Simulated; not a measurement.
The numbers below are computed, except where a source is named.
Dynamic dipole polarisability and lines of the nobelium ion No+, [Rn] 5f14 7s1. Level of theory: scalar-relativistic Kohn-Sham, exchange-only LDA, spin-polarised, spherical densities, finite nucleus; open shells are filled with parallel spins first (spin-orbit coupling, left out, can overturn this in heavy ions); Fermi nuclear charge, rms radius of each element as measured or else 0.836 A^(1/3) + 0.57 fm (a radial shooting solver on a logarithmic mesh with Libxc functionals). Time-dependent linear response with the Hartree and adiabatic exchange-only LDA kernel, continuum included through the Sternheimer equations, no spin-orbit coupling, so fine structure and intercombination lines are absent. Lines are the poles of the dipole polarisability below minus the highest occupied eigenvalue, found on a grid refined at the orbital gaps; the lowest seven at most are given, and weak or close lines can be missed. The first line takes the name of the lowest orbital gap if no other gap lies below it; otherwise a line is named after a gap within 0.6 % of it, if that gap stands alone.

| photon energy (eV) | alpha (bohr^3) |
|---|---|
| 0 | 45.50 |
| 0.477 | 45.89 |
| 1.430 | 49.37 |
| 2.383 | 58.73 |
| 3.337 | 85.53 |
| 4.290 | 305.6 |
| 5.244 | -86.02 |
| 6.197 | -21.99 |
| 7.150 | 25.61 |
| 8.104 | -66.65 |
| 9.057 | -11.93 |

Lines (eV, oscillator strength): 4.561 (271.8 nm, 7s-7p), f = 0.943; 5.752 (215.6 nm, unassigned), f = 0.0206; 7.486 (165.6 nm, unassigned), f = 0.237; 7.995 (155.1 nm, 7s-8p), f = 0.0974; 8.772 (141.3 nm, 7s-9p), f = 0.0106; 9.109 (136.1 nm, unassigned), f = 0.00359. Higher lines, where found, are left out when the end of the mesh affects them. Those listed give 84 % of the static polarisability (sum of f/w^2). Orbital energy gaps for comparison: 7s-7p 4.600 eV; 5f-6d 5.862 eV; 5f-6d down 6.994 eV; 7s-8p 7.994 eV; 7s-9p 8.782 eV. At laser wavelengths: 1550 nm 46.63, 1064 nm 47.98, 780 nm 50.40, 532 nm 57.96, 355 nm 94.63, 193 nm -13.07 bohr^3.

Timing: the run behind this took 24 s of wall time on one thread (processor not recorded).
